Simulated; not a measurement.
Reactions of CH6O2Si, SMILES `OC(O)[SiH3]`.

Isolated molecules relaxed with PBE0-D4/def2-TZVP; ΔE leaves out vibrations. CCSD(T)/CBS is the MP2 limit (def2-TZVPP, def2-QZVPP) plus CCSD(T) − MP2 in def2-TZVPP, frozen cores. This one scheme is used for every species. For Ga outer-core shells are correlated without core-valence functions, which leaves a few kJ/mol of doubt a bond. Scalar relativity is left out up to krypton. Each species was taken in one conformer, which may not be the lowest.

**Question.** Order these by ΔE at CCSD(T)/CBS, lowest first. (An estimate is asked.)
A. `OC(O)[SiH3]` + `[OH][Ga]([OH])[Cl]` → `[OH][Ga]([Cl])[O][SiH3]` + `OCO`
B. `OC(O)[SiH3]` + `CC(=O)O` → `CC(=O)O[SiH3]` + `OCO`
C. `OC(O)[SiH3]` + CH₃SH → `CSC(O)[SiH3]` + H₂O
D. `OC(O)[SiH3]` + `[OH][Al]([OH])[F]` → `[OH][Al]([F])[O][SiH3]` + `OCO`
E. `OC(O)[SiH3]` + `O[SiH3]` → `OC(O)O[SiH3]` + SiH₄
F. `OC(O)[SiH3]` + `O=C=C[SiH3]` → `O=C=C([SiH3])[SiH3]` + `OCO`

**Answer.** D (-1.43 eV), A (-1.33 eV), B (-1.15 eV), F (-0.71 eV), C (-0.28 eV), E (-0.04 eV).

Largest T1 diagnostic: 0.016, for `O=C=C[SiH3]`.

Wall times of runs on species here (3 to 13 atoms): PBE0-D4/def2-TZVPP single point (16 runs), 0.2 to 6.5 s each; PBE0-D4/def2-TZVP vibrational analysis (11 runs), 0.8 s to 2.6 min each. They ran on 2 to 4 threads of various AMD EPYC, Arm Neoverse and Intel Xeon processors (where recorded). Some hosts were shared, and the program was a development build.
